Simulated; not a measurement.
Kinetic energies: the exact non-interacting value of the Kohn-Sham orbitals and orbital-free approximations, in hartree. Species: Cm+ [Rn] 5f7 7s2; Zn2+ [Ar] 3d10; Rb [Kr] 5s1; Cr [Ar] 3d5 4s1. Method: non-relativistic Kohn-Sham, exchange-only B88, spin-polarised, spherical densities, point nucleus; computed with a radial shooting solver on a logarithmic mesh with Libxc functionals. Every spin shell is full or empty, so the densities are truly spherical. Functionals are evaluated on that one density, not self-consistently.

functional          Cm+     Zn2+       Rb       Cr
exact           28392.7  1777.15  2938.39  1043.49
Thomas-Fermi      27161   1664.1   2767.5   973.45
TF + vW/9         28211   1761.6   2917.4   1035.4
TF + vW/5         29052   1839.6   3037.4   1084.9
LC94              28405   1775.1   2939.8   1043.2
APBEK             28410   1776.7   2942.0   1044.3
revAPBEK          28445   1781.0   2948.2   1047.2
Perdew 92         28213   1761.8   2917.7   1035.5
Thakkar           28161   1767.2   2924.2   1039.5
LKT               32615   2192.3   3571.5   1313.1
PG1               31679   2106.0   3438.2   1258.6
DePristo-Kress    28339   1773.5   2936.3   1042.5
Ernzerhof         28265   1768.5   2927.3   1040.2

Cost: 4 timed runs behind this needed 0.18 to 0.38 s of wall time each, on one thread (processor not recorded).
